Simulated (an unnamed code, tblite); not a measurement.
Isomers of Li5H10⁻ (singlet), found by a short tight-binding search and relaxed with PBE-D4/def2-TZVPD in the unnamed code.

The xTB rows come from tblite. Correlated methods freeze no core orbitals; core or outer-core shells of Li are correlated, in sets that lack core-valence functions.

Other spin states weren't relaxed.

A:

```xyz
15

Li   -0.842    0.528   -2.213
Li   -2.144   -1.055    0.417
Li   -0.125   -0.837    1.600
Li   -0.936    1.188    0.251
Li    1.209    0.785   -1.095
H     3.089    1.632   -1.822
H    -2.078   -0.022   -1.043
H    -1.635    0.281    1.669
H     0.414   -1.609    3.572
H     0.814    0.014   -2.688
H     2.696    1.221   -2.334
H    -0.022   -2.073    3.147
H     0.866    0.243    0.574
H    -1.095   -2.306    1.169
H    -0.212    2.012   -1.206
```

B:

```xyz
15

Li   -1.2250    1.1845   -1.0930
Li    0.1956   -0.9726   -0.8078
Li   -0.8132   -1.3330    1.4137
Li    0.0628    0.9431    1.1560
Li    1.0939    1.4639   -1.2061
H     3.0372    1.4200   -1.0118
H    -2.2501   -2.7497    1.1254
H    -0.0154    0.4890   -2.2862
H    -0.3154   -0.0850    2.6230
H    -0.1645   -2.4863    0.1580
H     3.1666    1.9665   -1.5338
H    -1.3124   -0.0620    0.1095
H     1.4348    0.2469    0.0038
H    -0.1539    2.4362   -0.2862
H    -2.7408   -2.4618    1.6355
```

Problem. Estimate which lies lowest at each level, and how far above it the others are (eV).

Solution. 
```tsv
level	A	B
GFN1-xTB	0.00	0.58
HF/def2-TZVPD	0.02	0.00
PBE-D4/def2-TZVPD	0.13	0.00
r2SCAN-D4/def2-TZVPD	0.13	0.00
B97M-V/def2-TZVPD	0.07	0.00
r2SCANh-D4/def2-TZVPD	0.13	0.00
PBE0-D4/def2-TZVPD	0.13	0.00
MP2/def2-TZVPD	0.08	0.00
CCSD/def2-TZVPD	0.08	0.00
CCSD(T)/def2-TZVPD	0.09	0.00
```
Point groups (tolerance 0.1 Å): A Cs, B not assigned. Lower isomers may exist.

Cost (inputs of 15 atoms), on Arm Neoverse V2: PBE-D4/def2-TZVPD single point in the unnamed code (2 runs), 1.8 to 1.9 s each on 4 threads; r2SCANh-D4/def2-TZVPD single point in the unnamed code (2 runs), 2.7 to 2.8 s each on 4 threads; CCSD(T)/def2-TZVPD single point in the unnamed code (2 runs), 26 to 28 s each on 4 threads. The times give a sense of scale, and aren't a controlled comparison. The hosts were shared, and the unnamed code was a development build.
